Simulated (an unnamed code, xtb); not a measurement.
Stretching the O2–H3 bond in H2O2Sn (SMILES [OH][Sn][OH]) (multiplicity 1 held, fragments rigid). Energies count from the point at 0.966 Å.
Geometry at that point (charge 0, multiplicity 1):
```xyz
5

Sn    -0.03454    -0.00769     0.37358
O      0.55213     1.44458    -0.84260
H      0.54266     1.17685    -1.77089
O     -0.32444    -1.27376    -1.15357
H     -0.63691    -2.15880    -0.93855
```

| level | energy at R = 3.092 Å (kcal/mol) | cost |
|---|---|---|
| GFN2-xTB | 134.91 | - |
| R-HF/def2-SVP | 216.62 | - |
| U-HF/def2-SVP | 88.03 | - |
| R-MP2/def2-SVP | 140.54 | - |
| U-MP2/def2-SVP | 122.21 | - |
| R-SCS-MP2/def2-SVP | 132.42 | - |
| U-SCS-MP2/def2-SVP | 120.56 | - |
| R-CCSD/def2-SVP | 132.57 | - |
| U-CCSD/def2-SVP | 116.66 | - |
| R-CCSD(T)/def2-SVP | 105.13 | - |
| U-CCSD(T)/def2-SVP | 117.12 | - |
| CASSCF(4,3)/def2-SVP | 103.27 | - |
| SC-NEVPT2 on CASSCF(4,3)/def2-SVP | 122.31 | ×1 |
| FIC-NEVPT4(SD) on CASSCF(4,3)/def2-SVP | 118.24 | ×1 |
| FIC-MRCISD on CASSCF(4,3)/def2-SVP | 115.31 | - |
| FIC-MRCISD+Q on CASSCF(4,3)/def2-SVP | 116.68 | ×1 |

The rows run from 88.03 (U-HF/def2-SVP) to 216.62 kcal/mol (R-HF/def2-SVP). In def2-SVP the value moves R-HF 216.62, R-MP2 140.54, R-CCSD 132.57, R-CCSD(T) 105.13, a shift of -111.49 from R-HF to R-CCSD(T). With the bond this far stretched, restricted coupled cluster breaks down: R-CCSD ends too high and the triples correction pulls R-CCSD(T) too low (U-CCSD(T) gives 117.12, FIC-MRCISD+Q 116.68), which is a failure of the method on a closed-shell reference and not the bond's true energy.

Restricted levels (R-, RO-) in cc, def2 and unpolarised 6-31G sets keep to the state of the molecule at rest. U- levels take the lowest unrestricted solution at each point, which mixes spins at long bonds. Active spaces are followed from a long bond inwards. Levels need not reach the same state.

Cores are frozen in the correlated methods. Filled d and f shells under p-block atoms count as core.

Doubts at one or more of the structures used: a restricted determinant that unrestricted orbitals would lower (R-HF/def2-SVP, R-MP2/def2-SVP, R-SCS-MP2/def2-SVP, R-CCSD/def2-SVP, R-CCSD(T)/def2-SVP); a spin-contaminated determinant (U-HF/def2-SVP, U-MP2/def2-SVP, U-SCS-MP2/def2-SVP, U-CCSD/def2-SVP, U-CCSD(T)/def2-SVP); other coupled-cluster roots lie near (R-CCSD/def2-SVP, R-CCSD(T)/def2-SVP); T1 above 0.05 (R-CCSD/def2-SVP, R-CCSD(T)/def2-SVP); active orbitals that take no part (CASSCF(4,3)/def2-SVP, SC-NEVPT2 on CASSCF(4,3)/def2-SVP, FIC-NEVPT4(SD) on CASSCF(4,3)/def2-SVP, FIC-MRCISD on CASSCF(4,3)/def2-SVP, FIC-MRCISD+Q on CASSCF(4,3)/def2-SVP).

The values were computed with the unnamed code (Gaussian orbitals); xtb for the GFN methods. Values without a source in brackets are computed. In def2 rows elements past Kr take small-core potentials, without spin–orbit coupling. The GFN methods have no spin term and hold the electronic entropy of 300 K.

Costs are rough ratios of core time to FIC-NEVPT4(SD) on CASSCF(4,3)/def2-SVP (about 4 s over the structures, on one shared machine); a dash marks a level with no comparable run of its own.

The unnamed code is an electronic-structure program.
